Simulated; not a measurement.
Reactions of `C[O][Ge][NH2]`.

Computed with an electronic-structure code on PBE0-D4/def2-TZVP structures; ΔE is electronic, products minus reactants. CCSD(T)/CBS is the MP2 limit (def2-TZVPP, def2-QZVPP) plus CCSD(T) − MP2 in def2-TZVPP, frozen cores. This one scheme is used for every species. DFT in def2-TZVPP. Elements past krypton have def2 core potentials. For Ge, W outer-core shells are correlated without core-valence functions, which leaves a few kJ/mol of doubt a bond. Scalar relativity is left out up to krypton. One conformer a species, not always the lowest.

```
                                                                                       reaction  CCSD(T)/CBS(def2) (eV)
                     `C[O][Ge][NH2]` + `S[Si](Cl)(Cl)Cl` → `[NH2][Ge][SH]` + `CO[Si](Cl)(Cl)Cl`                   -0.73
                                                `C[O][Ge][NH2]` + HCl → `[NH2][Ge][Cl]` + CH₃OH                   -0.45
                                                   `C[O][Ge][NH2]` + H₂O → `C[O][Ge][OH]` + NH₃                   -0.26
`C[O][Ge][NH2]` + `[CH3][W](=[NH])(=[NH])[Cl]` → `[CH3][Ge][NH2]` + `C[O][W](=[NH])(=[NH])[Cl]`                   -0.08
                                                    `C[O][Ge][NH2]` + H₂ → `[NH2][GeH]` + CH₃OH                       ?
                                        `C[O][Ge][NH2]` + `CSB(O)F` → `C[O][Ge][S]C` + `NB(O)F`                   -0.64
                                                          `C[O][Ge][NH2]` → `O[CH]1[NH][GeH2]1`                    2.81
                                                         `C[O][Ge][NH2]` → `[NH2][GeH]` + `C=O`                       ?
                                 `C[O][Ge][NH2]` + `FCS[SiH3]` → `C[SiH2]SCF` + `[NH2][Ge][OH]`                       ?
                                                `C[O][Ge][NH2]` + H₂O → `[NH2][Ge][OH]` + CH₃OH                    0.11
```

Q: Fill in the missing values. (An estimate is asked.)

A: the program gave: `C[O][Ge][NH2]` + H₂ → `[NH2][GeH]` + CH₃OH: +0.76 eV; `C[O][Ge][NH2]` → `[NH2][GeH]` + `C=O`: +2.05 eV; `C[O][Ge][NH2]` + `FCS[SiH3]` → `C[SiH2]SCF` + `[NH2][Ge][OH]`: -1.04 eV.

Largest T1 diagnostic: 0.020, for `[CH3][W](=[NH])(=[NH])[Cl]`.

Wall-clock times of runs on species here (2 to 12 atoms): PBE0-D4/def2-TZVPP single point (23 runs), 0.05 to 11 s each on 2 to 4 threads, plus one NVIDIA H100 GPU for one of the runs; CCSD(T)/def2-TZVPP single point (23 runs), 0.1 s to 4.5 min each on 2 to 4 threads, plus one NVIDIA H100 GPU for 3 of the runs; MP2/def2-QZVPP single point (14 runs), 5 to 36 s each on 2 to 4 threads, plus one NVIDIA H100 GPU for one of the runs; PBE0-D4/def2-TZVP vibrational analysis (19 runs), 0.15 s to 3.6 min each on 2 to 4 threads. They ran on various AMD EPYC, Arm Neoverse and Intel Xeon processors (where recorded). Some hosts and some GPUs were shared with other jobs. The program was a development build.
